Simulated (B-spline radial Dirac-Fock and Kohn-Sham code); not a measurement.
## How core holes in Bh⁶⁺ decay

System: the Bh⁶⁺ ion in the configuration [Rn] 5f14 6d1 (predicted ground configuration).

The run's input, task.json:

```json
{"items": [{
  "Z": 107,
  "q": 6,
  "cfg": [[1, 0, 2], [2, 0, 2], [2, 1, 6], [3, 0, 2], [3, 1, 6], [3, 2, 10], [4, 0, 2], [4, 1, 6], [4, 2, 10], [4, 3, 14], [5, 0, 2], [5, 1, 6], [5, 2, 10], [5, 3, 14], [6, 0, 2], [6, 1, 6], [6, 2, 1]],
  "A": 270,
  "rrms": 5.9733,
  "do": ["binding", "quiet", "decay"],
  "holes": ["K", "L1", "L2", "L3", "M1", "M2", "M3", "M4", "M5", "N1", "N2", "N3", "N4", "N5", "N6", "N7"]
}]}
```

Launch: `python xray_run.py task.json out`

The computed values come from a radial atomic solver: independent-particle rates on relativistic LDA orbitals of the hole state (multipoles up to L = 3, Coulomb Auger matrix elements, transition energies from Dirac-Fock).

Partial widths are in eV. Coster-Kronig decay leaves a hole in the same principal shell; its rates are the weakest part of the model, often 1.5 to 2.5 times too large and more for N holes. Holes without an open Auger channel, or with an unreliable SCF state, are not listed.

| hole | radiative | Auger | Coster-Kronig | total | fluorescence yield | lifetime (fs) |
| --- | --- | --- | --- | --- | --- | --- |
| K (1s) | 165 | 2.90 | 0 | 168 | ? | ? |
| L1 (2s) | 5.53 | 2.48 | 12.5 | 20.5 | 0.270 | 0.0322 |
| L2 (2p1/2) | 8.99 | 3.19 | 2.47 | 14.7 | 0.614 | 0.0449 |
| L3 (2p3/2) | 7.22 | 5.51 | 0 | 12.7 | 0.567 | 0.0517 |
| M1 (3s) | 0.316 | 2.04 | 18.8 | 21.2 | 0.0149 | 0.0311 |
| M2 (3p1/2) | 0.308 | 2.11 | 15.0 | 17.4 | 0.0177 | 0.0378 |
| M3 (3p3/2) | 0.346 | 3.43 | 10.2 | 14.0 | 0.0247 | 0.0470 |
| M4 (3d3/2) | 0.497 | 4.75 | 0.619 | 5.87 | 0.0846 | 0.112 |
| M5 (3d5/2) | 0.448 | 5.17 | 0 | 5.61 | 0.0798 | 0.117 |
| N1 (4s) | 0.0256 | 0.779 | 13.7 | 14.5 | 0.00177 | 0.0454 |
| N2 (4p1/2) | 0.0287 | 0.831 | 10.3 | 11.1 | 0.00258 | 0.0591 |
| N3 (4p3/2) | 0.0178 | 1.01 | 8.50 | 9.52 | 0.00186 | 0.0691 |
| N4 (4d3/2) | 0.0135 | 1.17 | 4.83 | 6.02 | 0.00224 | 0.109 |
| N5 (4d5/2) | 0.0107 | 1.33 | 5.38 | 6.72 | 0.00159 | 0.0979 |
| N6 (4f5/2) | 0.000471 | 1.21 | 0 | 1.21 | 0.000390 | 0.545 |
| N7 (4f7/2) | 0.000406 | 1.33 | 0 | 1.33 | 0.000306 | 0.495 |

Q: What are the fluorescence yield and the lifetime of the K (1s) hole?

A: The yield is the radiative width over the total, 0.983, and the lifetime is ħ/Γ = 0.00393 fs.
